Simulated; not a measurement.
The numbers below are computed, except where a source is named.
Am, configuration [Rn] 5f7 7s2 (the NIST ground configuration). Code: a radial shooting solver on a logarithmic mesh with Libxc functionals. Model: scalar-relativistic Kohn-Sham, r2SCAN, spin-polarised, spherical densities, finite nucleus; open shells are filled with parallel spins first (spin-orbit coupling, left out, can overturn this in heavy ions); meta-GGA in the generalised Kohn-Sham scheme; Fermi nuclear charge, rms radius 5.9048 fm.

Unscreened Slater integrals over Kohn-Sham orbitals (eV). They are taken over the spin-up orbitals.

\begin{tabular}{lr}
integral & value \\ \hline
F0(5f,5f) & 18.981 \\
F2(5f,5f) & 9.2291 \\
F4(5f,5f) & 5.9601 \\
F6(5f,5f) & 4.3524 \\
F0(5f,7s) & 7.7216 \\
G3(5f,7s) & 0.45154 \\
F0(5f,6p) & 15.710 \\
F2(5f,6p) & 7.0604 \\
G2(5f,6p) & 4.9158 \\
G4(5f,6p) & 3.5696 \\
F0(5f,6s) & 18.080 \\
G3(5f,6s) & 5.8081 \\
F0(7s,7s) & 6.0821 \\
F0(7s,6p) & 7.5529 \\
G1(7s,6p) & 0.65941 \\
F0(7s,6s) & 7.7007 \\
G0(7s,6s) & 0.25556 \\
F0(6p,6p) & 14.189 \\
F2(6p,6p) & 7.7231 \\
F0(6p,6s) & 15.570 \\
G1(6p,6s) & 9.6110 \\
F0(6s,6s) & 17.649 \\
\end{tabular}

Derived for the open shells (J is the average intra-shell exchange parameter used in DFT+U). 5f: F4/F2 = 0.646, F6/F2 = 0.472, J = (286 F2 + 195 F4 + 250 F6)/6435 = 0.7599 eV.

The run behind this took 1.8 s of wall time on one thread (processor not recorded).
